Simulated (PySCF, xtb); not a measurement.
C2HBGe: 5 structures ranked

5 gas-phase structures of C2HBGe, found in a search over its isomers (lower ones may exist). Each was relaxed with GFN2-xTB:

A. `B=C=[C]=[Ge]`, a triplet
B. `[Ge]=[C]1B=C1`, a triplet
C. a singlet given by its coordinates
D. `C#C[B]=[Ge]`, a triplet
E. a singlet given by its coordinates

E (Å):

```xyz
5

C    -1.5854    0.3319   -0.3556
C    -2.7142    1.1388   -0.9115
B    -2.9929   -0.1078   -0.1442
Ge   -0.9822    1.9016   -1.3099
H    -3.7477   -0.8604    0.2913
```

Close contacts (Å): C1–C2 1.49, C1–B3 1.49, C1–Ge4 1.93, C2–B3 1.49, C2–Ge4 1.93, B3–H5 1.15.

C (Å):

```xyz
5

C     0.7747    0.2629   -0.6361
C     0.1480    0.7903    0.4531
B     0.5169   -0.9168    0.1828
Ge   -0.4169   -0.4913    1.8977
H     1.1680    0.7140   -1.5265
```

Close contacts (Å): C1–C2 1.36, C1–B3 1.46, C2–B3 1.77, C2–Ge4 2.01, B3–Ge4 2.00, C1–H5 1.07.

Task: Make a reasoned guess at their ranking by r2SCAN-D4/def2-SVP single-point energy.

Result: Calculated order at r2SCAN-D4/def2-SVP: E (0.000), A (0.162), D (0.315), C (0.594), B (1.103) eV.

Energies above the lowest of each column, in eV; the last columns are at B3LYP-D3(BJ)/def2-SVP geometries and were run for some of them only (a dash: not run or not comparable):

| structure | GFN2-xTB | HF/STO-3G | r2SCAN-D4/def2-SVP | B3LYP-D3(BJ)/def2-SVP | CCSD(T)/def2-SVP |
| --- | --- | --- | --- | --- | --- |
| E | 0.000 | 0.000 | 0.000 | 0.000 | 0.000 |
| A | – | 0.420 | 0.162 | 0.123 | 0.601 |
| D | – | 0.253 | 0.315 | 0.241 | 0.391 |
| C | 0.954 | 1.607 | 0.594 | – | – |
| B | – | 0.631 | 1.103 | – | – |

Every level run on E puts it lowest or level with the lowest. CCSD(T)/def2-SVP orders those it was run on as E (0.000), D (0.391), A (0.601) eV. Some further structures that were screened fall inside this span and aren't listed. Frequencies (GFN2-xTB) were run for A, D, E alone. GFN2-xTB has no spin polarisation and isn't compared across spin states. Open shells are spin-unrestricted, some with notable spin contamination.

Programs: PySCF 2.14.0, xtb 6.7.1.

Wall-clock times with 5 atoms in the input: PySCF (19 runs), 0.56 to 90 s each. They ran on 2 threads of Arm Neoverse V2. The hosts were shared, so the times are rough.
